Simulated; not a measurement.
Species: Np IV. Configuration: [Rn] 5f4 (the NIST ground configuration). Calculated with a radial shooting solver on a logarithmic mesh with Libxc functionals: scalar-relativistic Kohn-Sham, PBE, spin-unpolarised, spherical densities, point nucleus.

Normalised radial functions P(r) = r R(r), r in bohr:

```
   r/bohr * 5p, o 6s (the largest magnitude, 1.31, reaches the edge; | marks zero, & curves that meet)
0.0008595                             *o
 0.001378                             * o
 0.002191                             * o
 0.003513                             |* o
 0.005588                             | *o
 0.008958                             | o*
  0.01425                             o     *
  0.02284                          o  |       *
  0.03633                         o   |       *
  0.05824                            o*
  0.09262                  *          |    o
   0.1485                       *     | o
   0.2362                     o       |              *
   0.3786                             |  o*
   0.6022  *                          |         o
   0.9654         *      o            |
    1.535          o               *  |
    2.462                       o     *
    3.915                             &
    6.276                             &
    9.982                             &
```

5p: eigenvalue -240.34 eV, 3 radial nodes at r = 0.0588, 0.168, 0.398 bohr, <r> = 0.736 bohr, 90 % of the charge inside 1.05 bohr. 6s: eigenvalue -72.961 eV, 5 radial nodes at r = 0.0151, 0.0621, 0.160, 0.351, 0.762 bohr, <r> = 1.43 bohr, 90 % of the charge inside 2.03 bohr.

The calculation behind this took 0.23 s of wall time on one thread (processor not recorded).
